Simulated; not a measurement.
Species: At4+. Configuration: [Hg] 6d1 (not the ground configuration).

All-electron calculation, scalar-relativistic Kohn-Sham, BP86, spin-polarised, spherical densities, finite nucleus; open shells are filled with parallel spins first (spin-orbit coupling, left out, can overturn this in heavy ions); Fermi nuclear charge, rms radius 5.5391 fm. Program: a radial shooting solver on a logarithmic mesh with Libxc functionals.

Energy parts (hartree):
| part | energy |
|---|---|
| total | -22858.3105 |
| kinetic | 26095.9870 |
| electron-nucleus | -57124.2341 |
| Hartree | 8581.9595 |
| exchange-correlation | -412.0229 |

Orbitals (lengths in bohr, moments of r in powers of bohr; r(max) is where P^2 peaks):
orbital  occ.  eigenvalue (hartree)    r(max)
1s up       1             -3524.764  0.009302
1s down     1             -3524.764  0.009302
2s up       1             -640.4282   0.05433
2s down     1             -640.4276   0.05433
2p up       3             -545.1898   0.04555
2p down     3             -545.1893   0.04555
3s up       1             -157.5276    0.1533
3s down     1             -157.5273    0.1533
3p up       3             -130.4910    0.1541
3p down     3             -130.4907    0.1541
3d up       5             -104.1026    0.1257
3d down     5             -104.1022    0.1257
4s up       1             -38.37203    0.3434
4s down     1             -38.37146    0.3434
4p up       3             -29.51268    0.3635
4p down     3             -29.51215    0.3635
4d up       5             -19.62687    0.3684
4d down     5             -19.62623    0.3684
4f up       7              -8.81458    0.3275
4f down     7              -8.81385    0.3275
5s up       1              -8.50276    0.7358
5s down     1              -8.50045    0.7357
5p up       3              -5.94315    0.8190
5p down     3              -5.94087    0.8190
5d up       5              -3.08760    0.9623
5d down     5              -3.08460    0.9623
6s up       1              -2.21145     1.653
6s down     1              -2.19441     1.646
6d up       1              -1.00482     2.676
6d down     0              -0.96605     2.662

The highest occupied level is 6d up at -27.343 eV. Spin moment in Bohr magnetons: 1. The density falls to 0.001 e/bohr^3 at r = 3.98 bohr.

The calculation behind this took 0.4 s (wall time) on one thread (processor not recorded).
